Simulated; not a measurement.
All-electron atom: Cm+ in [Hg] 5f7 6p5.5 7s2 6f0.5 (fractional occupations, a model configuration). Calculated with a radial shooting solver on a logarithmic mesh with Libxc functionals: scalar-relativistic Kohn-Sham, PBE, spin-polarised, spherical densities, point nucleus; open shells are filled with parallel spins first (spin-orbit coupling, left out, can overturn this in heavy ions).

Normalised radial functions P(r) = r R(r), r in bohr:

r         6s down    6f up
0.001053   0.0807   0.0000
0.001485   0.0975   0.0000
0.002112   0.1154   0.0000
0.002979   0.1309   0.0000
0.004235   0.1399   0.0000
0.005974   0.1348   0.0000
0.008427   0.1061   0.0000
0.01198    0.0430   0.0000
0.0169    -0.0517   0.0001
0.02403   -0.1575   0.0002
0.0339    -0.2081   0.0008
0.04821   -0.1224   0.0022
0.068      0.1043   0.0057
0.09592    0.2880   0.0127
0.1364     0.1272   0.0236
0.1924    -0.2960   0.0328
0.2735    -0.3168   0.0288
0.3859     0.2975   0.0030
0.5487     0.5407  -0.0363
0.7739    -0.2314  -0.0606
1.092     -0.9876  -0.0514
1.552     -0.8756  -0.0101
2.19      -0.3700   0.0520
3.113     -0.0727   0.1354
4.392     -0.0060   0.2308
6.245     -0.0001   0.3136
8.809     0.0000   0.3561
12.43     0.0000   0.2434
17.67     0.0000   0.0848
24.92     0.0000   0.0112

6s down: eigenvalue -65.342 eV, 5 radial nodes at r = 0.0142, 0.0590, 0.152, 0.333, 0.715 bohr, <r> = 1.35 bohr, 90 % of the charge inside 1.91 bohr. 6f up: eigenvalue -2.153 eV, 2 radial nodes at r = 0.397, 1.65 bohr, <r> = 9.10 bohr, 90 % of the charge inside 13.5 bohr.

The run behind this took 0.36 s (wall time) on one thread (processor not recorded).
